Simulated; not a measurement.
Input file:

```yaml
crystal:
  periodic: [false, false, false]
  atoms:
    - { symbol: H, position_ang: [0.1692, -0.2242, 0.5495] }
    - { symbol: As, position_ang: [1.5139, -0.0472, 1.9883] }
    - { symbol: Ge, position_ang: [-1.1132, -0.2698, -0.9708] }
    - { symbol: H, position_ang: [1.3686, 1.4378, 1.8251] }
    - { symbol: H, position_ang: [2.554, -0.0354, 0.9068] }
    - { symbol: H, position_ang: [-2.5625, -0.2113, -0.5473] }
    - { symbol: H, position_ang: [-0.938, 0.8742, -1.9447] }
    - { symbol: H, position_ang: [-0.9919, -1.5241, -1.8068] }
magnetization:
  spin_polarized: true
  initial_magnetization: 1
basis:
  gaussian: { orbitals: def2-SVP }
hamiltonian:
  xc: blyp
relax:
  f_tol: 0.15
  max_steps: 25
  restrain:
    - { distance: [0, 2], at: 1.51, k: 30.0 }
    - { distance: [1, 0], at: 2.8, k: 30.0 }
```

Launched with:

```bash
$ dft run input.yaml --threads 2 --pin off --max-ram 3072MiB --backend cpu --events-out ev --progress --plain --runs-dir out
```

Hardware: 2 threads of Arm Neoverse V1, on a shared host.

Question: Roughly how long does this run take, and how much memory?

Answer: 10 s, with a peak of 0.15 GiB, for 4 ionic steps.
